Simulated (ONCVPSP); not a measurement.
## Hardness and transferability of assorted potentials

Generated with ld1.x 7.5 (TM, RRKJ, ultrasoft, PAW), atompaw 4.2 or ONCVPSP 4.0.1. The cutoff is in Ry: for ld1.x and atompaw files where the sum of valence levels is converged to 10 mRy in a Bessel basis, for ONCV files where the hardest occupied wave has 1 mHa per electron of residual kinetic energy. The error is the largest all-electron minus pseudo excitation energy over each file’s own test configurations (ionisations up to +4, promotions, holes and added fractions of an electron), all of which were solved. The labels leave out finer settings (local radius, basis sizes, second energies), which also bear on the numbers. Spin-polarised tests are not counted. The rows are a selection from randomly drawn settings: files with unsolved tests, undetermined cutoffs or missed reference levels are left out.

A true bound ghost makes a file unfit for plane-wave use even where its test errors are small: the radial tests pick states by their node count and pass the ghost by.

| element | potential | cutoff (Ry) | largest error (meV) | bound ghosts |
| --- | --- | --- | --- | --- |
| Ne | ONCV, BLYP, scalar-relativistic, rc 0.60/1.10 (sp), local smoothed, core correction yes, reference 2s2 2p4, qcut 10.9/12.3, projectors 1/1 | 253 | +107 | none |
| Ge | ONCV, PBE, scalar-relativistic, rc 1.90/1.95/1.05 (spd), local d, core correction yes, reference 3d10 4s2 4p2, qcut 3.7/4.9/11.9, projectors 2/3/0 | 179 | +27 | s |
| Kr | ONCV, PBE, scalar-relativistic, rc 1.15/1.50/0.55/1.35 (spdf), local smoothed, core correction yes, reference 3d10 4s2 4p5.75, qcut 6.5/4.6/17.5/9.1, projectors 2/3/2/1 | 2473 | -13 | s |
| Tc | ONCV, LDA (Perdew-Zunger), scalar-relativistic, rc 1.50/1.30/1.40 (spd), local smoothed, core correction yes, reference 4s2 4p6 4d5, qcut 10/7.2/7.8, projectors 1/2/2 | 60 | -121 | none |
| Tc | ONCV, PBEsol, fully relativistic, rc 2.45/2.40/1.35/2.55 (spdf), local smoothed, core correction yes, reference 4d5 5s2, qcut 2.7/2.9/7/4.6, projectors 2/3/2/3 | 47 | -101 | s, p3/2, p1/2 |
| Au | ONCV, PBE, scalar-relativistic, rc 2.10/1.05/1.80 (spd), local smoothed, core correction no, reference 5p6 5d9 6s2, qcut 2.6/7.7/9.6, projectors 2/3/2 | 285 | -79 | s, p |
| Np | ONCV, LDA (Perdew-Zunger), scalar-relativistic, rc 2.10/2.35/3.95/1.55 (spdf), local smoothed, core correction yes, reference 5f4 6s2 6p6 6d1 7s1.5 7p0.5, qcut 5.2/6.5/3.2/12.6, projectors 2/2/2/1 | 102 | -106 | s, d |

Problem. Fill in the row for Zn: ONCV, PBE, scalar-relativistic, rc 2.25/2.35/0.95 (spd), local smoothed, core correction no, reference 3d10 4s2, qcut 3.3/4/19.2, projectors 1/2/2.

Solution. cutoff 249 Ry, largest error -280 meV, bound ghosts: s.

Problem. Fill in the row for Br: ONCV, PBE, fully relativistic, rc 0.80/1.05/0.85 (spd), local smoothed, core correction yes, reference 3s2 3p6 3d10 4s2 4p5, qcut 11.4/14.4/20, projectors 3/2/2.

Solution. cutoff 456 Ry, largest error -6.7 meV, bound ghosts: s.

Problem. Fill in the row for Au: ONCV, PW91, fully relativistic, rc 1.55/1.15/2.10 (spd), local smoothed, core correction yes, reference 5s2 5p6 5d8, qcut 8.4/7.6/10.8, projectors 2/1/2.

Solution. cutoff 190 Ry, largest error +13 meV, bound ghosts: d3/2, s, p3/2.

Time and hardware: 10 timed runs behind this took 1.8 to 13 s of wall time each (median 6.9 s), on one thread (processor not recorded).
